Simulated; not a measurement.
Reactions of C3H8Cl3NSn, SMILES `CC(C)[NH][Sn]([Cl])([Cl])[Cl]`.

Computed with an electronic-structure code on PBE0-D4/def2-TZVP structures; ΔE is electronic, products minus reactants. CCSD(T)/CBS is the MP2 limit (def2-TZVPP, def2-QZVPP) plus CCSD(T) − MP2 in def2-TZVPP, frozen cores. This one scheme is used for every species, atoms too. For atomizations the MP2-based limit and the directly extrapolated one differ by several kJ/mol either way, and by 10 to 25 for some Ge, Se and Sn compounds, so smaller differences from it don't rank the levels. DFT in def2-TZVPP. No spin–orbit coupling; open shells (•) take unrestricted orbitals. Spin–orbit coupling would lower the free atoms: a little for C, Cl; strongly for Sn. def2 core potentials past Kr. For I, In, Sn outer-core shells are correlated without core-valence functions, so the limit isn't a true one: a few kJ/mol of doubt a bond, and 10 to 20 or more in all where bonds break to atoms. Each species was taken in one conformer, which may not be the lowest.

```json
{"reaction": "`CC(C)[NH][Sn]([Cl])([Cl])[Cl]` + `C#CC` → `C#[C][Sn]([Cl])([Cl])[Cl]` + `CNC(C)C`", "CCSD(T)/CBS(def2) (kcal/mol)": "14.5"}
{"reaction": "`CC(C)[NH][Sn]([Cl])([Cl])[Cl]` + `OB(O)F` → `CC(C)OB(O)F` + `[NH2][Sn]([Cl])([Cl])[Cl]`", "CCSD(T)/CBS(def2) (kcal/mol)": "?"}
{"reaction": "`CC(C)[NH][Sn]([Cl])([Cl])[Cl]` → `[NH2][Sn]([Cl])([Cl])[Cl]` + `C=CC`", "CCSD(T)/CBS(def2) (kcal/mol)": "20.4"}
{"reaction": "`CC(C)[NH][Sn]([Cl])([Cl])[Cl]` + `CC(C)N` → `CC(C)[NH][Sn]([Cl])([Cl])[NH]C(C)C` + HCl", "CCSD(T)/CBS(def2) (kcal/mol)": "?"}
{"reaction": "`CC(C)[NH][Sn]([Cl])([Cl])[Cl]` + H–F → `[F][Sn]([Cl])([Cl])[Cl]` + `CC(C)N`", "CCSD(T)/CBS(def2) (kcal/mol)": "-4.9"}
{"reaction": "`CC(C)[NH][Sn]([Cl])([Cl])[Cl]` + HCl → `[Cl][Sn]([Cl])([Cl])[Cl]` + `CC(C)N`", "CCSD(T)/CBS(def2) (kcal/mol)": "-14.2"}
{"reaction": "`CC(C)[NH][Sn]([Cl])([Cl])[Cl]` → `CC[N](C)[Sn]([Cl])([Cl])[Cl]`", "CCSD(T)/CBS(def2) (kcal/mol)": "10.1"}
{"reaction": "`CC(C)[NH][Sn]([Cl])([Cl])[Cl]` + `[F][InH][SH]` → `[SH][Sn]([Cl])([Cl])[Cl]` + `CC(C)[NH][InH][F]`", "CCSD(T)/CBS(def2) (kcal/mol)": "6.4"}
{"reaction": "`CC(C)[NH][Sn]([Cl])([Cl])[Cl]` → 3 C• + 3 Cl• + 8 H• + N• + Sn•", "CCSD(T)/CBS(def2) (kcal/mol)": "?"}
{"reaction": "`CC(C)[NH][Sn]([Cl])([Cl])[Cl]` + HI → `[Cl][Sn]([Cl])([Cl])[I]` + `CC(C)N`", "CCSD(T)/CBS(def2) (kcal/mol)": "-21.7"}
```

(1) Fill in the missing values. (Estimate.)

Largest T1 diagnostic: 0.016, for `[F][InH][SH]`.

## Answers

(1) Computed: `CC(C)[NH][Sn]([Cl])([Cl])[Cl]` + `OB(O)F` → `CC(C)OB(O)F` + `[NH2][Sn]([Cl])([Cl])[Cl]`: +3.6 kcal/mol; `CC(C)[NH][Sn]([Cl])([Cl])[Cl]` + `CC(C)N` → `CC(C)[NH][Sn]([Cl])([Cl])[NH]C(C)C` + HCl: +15.8 kcal/mol; `CC(C)[NH][Sn]([Cl])([Cl])[Cl]` → 3 C• + 3 Cl• + 8 H• + N• + Sn•: +1374.5 kcal/mol.

Wall times of runs on species here (2 to 27 atoms): CCSD(T)/def2-QZVPP single point (5 runs), 0.75 to 19 s each on 2 threads, plus one NVIDIA H100 GPU for 2 of the runs; MP2/def2-QZVPP single point (14 runs), 4.5 to 34 s each on 2 to 11 threads, plus one NVIDIA H100 GPU for 6 of the runs; CCSD(T)/def2-TZVPP single point (20 runs), 0.25 s to 9.6 min each on 2 to 11 threads, plus one NVIDIA H100 GPU for 7 of the runs; PBE0-D4/def2-TZVP vibrational analysis (16 runs), 1.2 s to 8.9 min each on 2 to 5 threads, plus one NVIDIA H100 GPU for 2 of the runs. They ran on various AMD EPYC and Arm Neoverse processors (where recorded). Some hosts and some GPUs were shared with other jobs. The program was a development build.
